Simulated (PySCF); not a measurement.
## Finite-field polarisability of Se- (selenium, charge -1)

[Ar] 3d10 4s2 4p5, 2P determinant. Computed with PySCF 2.14 in aug-cc-pVTZ-PP with one added diffuse shell each of s, d, f type with ECP10MDF (7s5p5d3f, 68 functions), with scalar relativity through the core potential. Frozen: 3s2 3p6 3d10. Energy changes in a uniform field (μhartree):

```
axis  F (au)        HF       MP2      CCSD   CCSD(T)
   x   0.002  -101.129  -114.475  -112.652  -117.119
   x   0.004  -404.927  -458.561  -451.291  -469.294
   y  0.0017  -103.534  -120.135  -116.488  -122.705
   y  0.0034  -415.073  -481.891  -467.242  -492.334
```

By symmetry the remaining axis equals y.

(1) Derive α along x at CCSD(T) from the two fields.

(2) And the mean polarisability at each level?

The polarisability of an anion needs two sets of diffuse s and p functions; this basis lacks them, so these values show the method and not the converged property.

Results:

(1) With ΔE = −αF²/2 − γF⁴/24, α = −(16 ΔE(F) − ΔE(2F))/(6F²) = 58.53 bohr³.

(2) The components xx, yy, zz at CCSD(T) are 58.53, 84.83, 84.83, the third axis being equal by symmetry to one of the two computed. Means: HF 64.58, MP2 74.44, CCSD 72.46, CCSD(T) 76.06 bohr³.
